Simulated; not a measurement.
Cost and result for the atomization energy of CH₇AlOSSi (`C[S][Al]([OH])[SiH3]`) (12 atoms, 11 bonds).

```
atom   x (Å)   y (Å)   z (Å)
  C1  -0.706   2.062   0.248
  S2   0.179   1.637  -1.287
 Al3   0.627  -0.471  -0.975
  O4   1.489  -1.314  -2.165
 Si5  -0.066  -1.675   1.036
  H6  -1.647   2.540  -0.020
  H7  -0.101   2.756   0.829
  H8  -0.922   1.183   0.856
  H9   1.811  -0.931  -2.979
 H10   0.200  -3.134   0.924
 H11  -1.522  -1.490   1.298
 H12   0.657  -1.163   2.235
```

Charge 0, multiplicity 1. The geometry is a stationary point of PBE0-D4/def2-TZVP. It is one conformer, not always the lowest. Program: an electronic-structure code. All runs use 4 threads of an Arm Neoverse V2 on a shared host. Times are those of one run each, without the atoms' runs, and a repeat can differ threefold. Electronic energies, without spin–orbit coupling; frozen cores. CCSD(T)/CBS adds CCSD(T) − MP2 in def2-TZVPP to the MP2 limit, and its time is that of the two runs behind it. T1 = 0.013. B3LYP takes the VWN-RPA correlation (the form of Gaussian; ORCA's B3LYP/G).

CCSD(T)/CBS is a level of theory with its own doubt, some kJ/mol a heavy atom from the limit and from the frozen cores, so smaller differences don't rank the functionals.

| level | functions | wall time |
| --- | --- | --- |
| PBE-D4/def2-TZVPP (with forces) | 286 | 2.9 s |
| PBE0-D4/def2-TZVPP | 286 | 3.9 s |
| r2SCAN-D4/def2-TZVPP (with forces) | 286 | 5.5 s |
| B3LYP-D4/def2-TZVPP (with forces) | 286 | 6 s |
| B2PLYP/def2-TZVPP | 286 | 6.5 s |
| ωB97X-V/def2-TZVPP | 286 | 9.5 s |
| ωB97M-V/def2-TZVPP (with forces) | 286 | 13 s |
| MP2/def2-QZVPP | 534 | 25 s |
| CCSD(T)/def2-TZVPP | 286 | 3.1 min |
| CCSD(T)/CBS(def2) | – | 3.5 min |

Problem. What atomization energy does each give, and how far from CCSD(T)/CBS? (An estimate is asked.)

Solution. The calculation gave: 
| level | atomization (kcal/mol) | difference from CCSD(T)/CBS | per bond |
| --- | --- | --- | --- |
| PBE-D4/def2-TZVPP (with forces) | 971.1 | 2.2 | 0.2 |
| PBE0-D4/def2-TZVPP | 959.4 | -9.5 | -0.9 |
| r2SCAN-D4/def2-TZVPP (with forces) | 969.1 | 0.2 | 0.0 |
| B3LYP-D4/def2-TZVPP (with forces) | 961.8 | -7.1 | -0.6 |
| B2PLYP/def2-TZVPP | 951.3 | -17.6 | -1.6 |
| ωB97X-V/def2-TZVPP | 970.8 | 1.9 | 0.2 |
| ωB97M-V/def2-TZVPP (with forces) | 967.6 | -1.3 | -0.1 |
| MP2/def2-QZVPP | 966.8 | -2.1 | -0.2 |
| CCSD(T)/def2-TZVPP | 941.7 | -27.2 | -2.5 |
| CCSD(T)/CBS(def2) | 968.9 | 0.0 | 0.0 |

The D4 term adds +10.5 kcal/mol with B3LYP and +5.6 kcal/mol with PBE0; it sums over pairs of atoms, weighted by their polarisabilities, and B3LYP, whose exchange is more repulsive, gets the larger term. From PBE to PBE0 (25 % exact exchange), in def2-TZVPP and without D4, the atomization energy moves by −10.8 kcal/mol: exact exchange takes away binding that semilocal exchange gives to molecules. In def2-TZVPP, CCSD(T) changes the Hartree–Fock value by +230.1 kcal/mol (the triples alone add +13.0 kcal/mol) and MP2 changes it by +239.2 kcal/mol; breaking electron pairs costs correlation energy, which Hartree–Fock lacks.
